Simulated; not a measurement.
The holmium ion Ho4+, configuration [Xe] 4f9.

All-electron calculation, Dirac Kohn-Sham, LDA (Slater exchange, Perdew-Wang correlation), spin-unpolarised, spherical densities, finite nucleus; open shells fill j = l - 1/2 first; Fermi nuclear charge, rms radius 5.2022 fm. Program: a radial shooting solver on a logarithmic mesh with Libxc functionals.

Energy parts (eV):
part                      energy
total                 -343297.36
kinetic                377586.15
electron-nucleus      -844741.93
Hartree                130979.26
exchange-correlation    -7120.85

Orbitals (lengths in bohr, moments of r in powers of bohr):
orbital,occ.,eigenvalue (eV),<1/r>,<r^4>,<r>
1s1/2,2,-55426.64,75.97,9.281e-07,0.02076
2s1/2,2,-9313.096,18.24,0.0001445,0.08760
2p1/2,2,-8870.848,18.22,0.00008855,0.07293
2p3/2,4,-8015.045,15.88,0.0001197,0.08010
3s1/2,2,-2123.345,6.665,0.005522,0.2297
3p1/2,2,-1929.149,6.585,0.004965,0.2193
3p3/2,4,-1750.519,5.988,0.006214,0.2329
3d3/2,4,-1415.839,5.873,0.004396,0.2055
3d5/2,6,-1376.785,5.727,0.004712,0.2097
4s1/2,2,-463.0526,2.799,0.1337,0.5180
4p1/2,2,-385.8401,2.693,0.1499,0.5271
4p3/2,4,-345.2844,2.486,0.1877,0.5580
4d3/2,4,-217.6722,2.271,0.2577,0.5860
4d5/2,6,-210.2577,2.220,0.2770,0.5968
5s1/2,2,-97.3456,1.095,4.112,1.224
5p1/2,2,-74.9474,0.9841,6.216,1.346
5p3/2,4,-68.8382,0.9156,7.869,1.429
4f5/2,6,-56.4145,1.730,1.141,0.7398
4f7/2,3,-55.2947,1.710,1.206,0.7492
5d3/2,0,-38.5856,0.6857,24.51,1.864
5d5/2,0,-37.9084,0.6729,26.09,1.896
6s1/2,0,-33.1190,0.4778,94.33,2.720
6p1/2,0,-26.9008,0.4248,154.1,3.064
6p3/2,0,-25.5771,0.4051,183.9,3.205
5f5/2,0,-16.2086,0.3557,312.6,3.530
5f7/2,0,-16.1624,0.3549,317.5,3.545

The highest occupied level is 4f7/2 at -55.295 eV. The density falls to 0.001 e/bohr^3 at r = 3.00 bohr. The electron density at the nucleus is 8.021e+05 e/bohr^3. Summed over all electrons, <r^2> = 30.72 bohr^2, which gives a Langevin (diamagnetic) susceptibility term of -24.3 x 10^-6 cm^3/mol.

Time and hardware: the calculation behind this took 0.22 s on one thread (processor not recorded).
